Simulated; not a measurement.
Reactions of C₂H₇GaO, SMILES `C[CH](O)[GaH2]`.

Gas-phase electronic energies from the program, PBE0-D4/def2-TZVP geometries. CCSD(T)/CBS adds triple-zeta CCSD(T) − MP2 to the extrapolated MP2 energy (def2 sets, frozen cores). This one scheme is used for every species. Triplets are unrestricted, without spin–orbit coupling. For Ga outer-core shells are correlated without core-valence functions, which leaves a few kJ/mol of doubt a bond. Scalar relativity is left out up to krypton. Each species was taken in one conformer, which may not be the lowest. Close contacts that the SMILES don't draw, and that count in the energies: Ga···O 2.32 Å in `C[CH](O)[GaH2]`; Ga···N 2.54 Å in `C[CH](N)[GaH2]`.

Q: Order these by ΔE at CCSD(T)/CBS, lowest first. (Best estimate.)
A. `C[CH](O)[GaH2]` → `CO[CH2][GaH2]`
B. `C[CH](O)[GaH2]` + H₂O → `CC(O)O` + `[GaH3]`
C. `C[CH](O)[GaH2]` + `F[SiH2]N[SiH3]` → `F[SiH2][N]([SiH3])[GaH2]` + `CCO`
D. `C[CH](O)[GaH2]` + `CCBS` → `CCBSC` + `O[CH2][GaH2]`
E. `C[CH](O)[GaH2]` → `[CH2]` (triplet) + `O[CH2][GaH2]`
F. `C[CH](O)[GaH2]` + NH₃ → `C[CH](N)[GaH2]` + H₂O
G. `C[CH](O)[GaH2]` + H₂ → `O[CH2][GaH2]` + CH₄

A: C (-94.5 kJ/mol), G (-51.5 kJ/mol), F (-11.5 kJ/mol), B (+14.4 kJ/mol), D (+23.9 kJ/mol), A (+52.2 kJ/mol), E (+451.6 kJ/mol).

Largest T1 diagnostic: 0.014, for `C[CH](N)[GaH2]`.

Wall times of runs on species here: PBE0-D4/def2-TZVP vibrational analysis (14 runs), 0.15 s to 4.3 min each. They ran on 2 to 4 threads of various AMD EPYC, Arm Neoverse and Intel Xeon processors (where recorded), plus one NVIDIA H100 GPU for 3 of the runs. Some shared hosts and GPUs; development build.
